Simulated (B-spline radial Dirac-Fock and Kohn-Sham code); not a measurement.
Level of theory: multi-electron Dirac-Fock with separately optimised hole states, Breit and Lamb-shift corrections added in first order; a radial finite-basis atomic code. Free neutral atoms.

Task: Order these X-ray lines by photon energy, lowest first.
A. Th Kβ2'
B. Po Kα2
C. Cm Kβ2''
D. Fm Kβ3
E. Fr Kβ1
F. U Kβ3

Result: B (76856.6 eV), E (97460.7 eV), A (108668.6 eV), F (110403.0 eV), C (126720.6 eV), D (135134.2 eV).

Values without a named source are computed, but for edge energies of neutral atoms, which are taken from tables.
